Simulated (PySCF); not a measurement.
The dipole of `[H]/N=C1\CCC1(F)F` from its density and from atomic charges.

Coordinates (GFN2-xTB, Å) and charges (e) from the PBE0/pcSseg-1 density (PySCF):

| atom | x | y | z | Mulliken | IAO | Hirshfeld | ESP-fitted |
| --- | --- | --- | --- | --- | --- | --- | --- |
| N1 | 1.568 | 1.118 | -0.983 | -0.3049 | -0.3941 | -0.2147 | -0.7132 |
| C2 | 0.686 | 0.445 | -0.423 | -0.0238 | +0.1495 | +0.0749 | +0.4699 |
| C3 | 0.422 | -0.992 | -0.015 | -0.1878 | -0.3262 | -0.0763 | -0.3749 |
| C4 | -0.940 | -0.561 | 0.564 | -0.2097 | -0.3122 | -0.0872 | -0.0887 |
| C5 | -0.658 | 0.891 | 0.144 | +0.5271 | +0.5499 | +0.1792 | +0.3581 |
| F6 | -0.598 | 1.784 | 1.163 | -0.2876 | -0.2887 | -0.1060 | -0.2164 |
| F7 | -1.531 | 1.411 | -0.753 | -0.2875 | -0.2887 | -0.1060 | -0.2165 |
| H8 | 2.397 | 0.613 | -1.287 | +0.1701 | +0.2595 | +0.1226 | +0.3672 |
| H9 | 1.134 | -1.376 | 0.714 | +0.1552 | +0.1623 | +0.0544 | +0.1298 |
| H10 | 0.371 | -1.681 | -0.856 | +0.1552 | +0.1623 | +0.0544 | +0.1289 |
| H11 | -1.809 | -0.979 | 0.064 | +0.1467 | +0.1632 | +0.0523 | +0.0788 |
| H12 | -1.041 | -0.673 | 1.641 | +0.1467 | +0.1632 | +0.0522 | +0.0772 |

Compute μ = Σ q r for each scheme (1 e·Å = 4.803 D) and compare with the dipole of the full density.

The full density gives (0.99, -3.99, 0.29) D, 4.12 D in size; dipole vectors point from the negative to the positive end.

| scheme | μx | μy | μz | size (D) | share of the full size (%) | angle to the full dipole (°) |
| --- | --- | --- | --- | --- | --- | --- |
| Mulliken | 0.54 | -5.33 | 0.78 | 5.41 | 131 | 9 |
| IAO | 1.41 | -4.39 | 0.17 | 4.62 | 112 | 4 |
| Hirshfeld | 0.48 | -2.11 | 0.18 | 2.17 | 53 | 1 |
| ESP-fitted | 0.99 | -4.03 | 0.30 | 4.16 | 101 | 0 |

Which set comes closest?

Length of the difference vector: ESP-fitted 0.04 D, IAO 0.59 D, Mulliken 1.50 D, Hirshfeld 1.96 D. Closest: ESP-fitted. 

What is left for the Hirshfeld atoms' own dipoles?

The shares of the density sum to the whole, so what Σ q r misses lies in dipoles about the nuclei. The atomic dipoles sum to (0.99, -3.99, 0.29) − (0.48, -2.11, 0.18) = (0.51, -1.88, 0.11) D, 1.96 D in size.

With the origin at the mean of the coordinates, (0.000, 0.000, -0.002) Å, which are the largest single terms, by size, of the ESP-fitted dipole along the direction of the full one?

N1 +2.65, C3 -1.91, F7 +1.86, F6 +1.86, C5 -1.74 D; all 12 atoms together +4.16 D. The single terms depend on the origin, their sum doesn't.

Give the size of the full dipole in other units.

4.12 D = 1.622 au = 0.858 e·Å = 13.75 × 10⁻³⁰ C·m.

Geometry: GFN2-xTB; no solvent, vibrations or thermal averaging.

The run behind these numbers computed NMR shieldings as well. The run took 18 s of wall time (with the writing of density and orbital grids) on an Arm Neoverse V1 with one thread, no GPU, on a shared host, and the process peaked at 0.70 GiB of memory.
